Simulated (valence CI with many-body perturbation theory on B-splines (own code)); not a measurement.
**Cn⁹⁺: key properties**

Calculated by relativistic CI+MBPT: three valence electrons over a frozen Dirac-Fock core [Rn] 5f14, a basis of 7 s, 7 p, 8 d, 6 f, 4 g, 1 h functions for each j, with the one-electron correlation potential Σ1, the two-electron term Σ2, the three-electron term Σ3, Breit, model QED; selected CI, second order for the rest, scaled by the run's own slope (own B-spline code, finite nucleus).

No measured spectrum was set against this ion. As an estimate, terms of the open shell hold to 2 to 4 % of their energy, and close levels can change places. Excitations out of the core, of the other parity, are not computed and may begin above about 38.9 eV (a cautious bound); beyond it only levels of the ground parity were kept, without lifetimes. The start configuration was taken from a lighter ion of the sequence.

Levels are named by their leading jj configuration (3d3/2^4 stands for four electrons in 3d with j = 3/2), which in mixed levels can hold well under half, so a name can repeat and another be missing.

Rates and lifetimes use the calculated energies. Strong lines usually hold to 10 to 20 %, long lifetimes can be off by a factor of two.

Q: What is the ground level?

A: (6d3/2^3) J=3/2, composition 53 % 6d3 4F + 34 % 6d3 2D + 9 % 6d3 2P, g = 0.675.

Q: What is the ionisation energy?

A: 136.36 eV.

Q: Where does the other parity begin?

A: At (6d3/2^2 7p1/2) J=5/2, 246130 cm⁻¹.

Q: How well does LS coupling describe the low levels?

A: Among the lowest 20 levels the leading LS term, summed over configurations, holds 59 % on average. For single configurations the figures are 58 % in LS and 93 % in jj coupling. Terms mix most in the J = 3/2 level at 37290 cm⁻¹, where the leading one holds 39 %.

Q: Among levels below 313580 cm⁻¹, which E1 lines absorb most strongly from the ground level?

A: to (6d3/2^2 7p1/2) J=3/2 at 39.00 nm, f = 0.335; to (6d3/2^2 7p1/2) J=1/2 at 36.92 nm, f = 0.124; to (6d3/2^2 7p1/2) J=5/2 at 40.63 nm, f = 0.0947.

Q: Name the longest-lived excited levels whose lifetime is computed, and their main decay.

A: (6d3/2^2 6d5/2) J=9/2 at 42362 cm⁻¹ lives 47.7 s, mostly by M1 to (6d3/2^2 6d5/2) J=7/2; (6d3/2^2 6d5/2) J=7/2 at 40989 cm⁻¹ lives 63.6 ms, mostly by M1 to (6d3/2^2 6d5/2) J=5/2; (6d3/2^2 6d5/2) J=5/2 at 61909 cm⁻¹ lives 4.97 ms, mostly by M1 to (6d3/2^3) J=3/2.

Timing: the run behind this took 1.9 min of wall time on one thread of Intel Xeon at 2.3 GHz. The host was shared with other jobs.
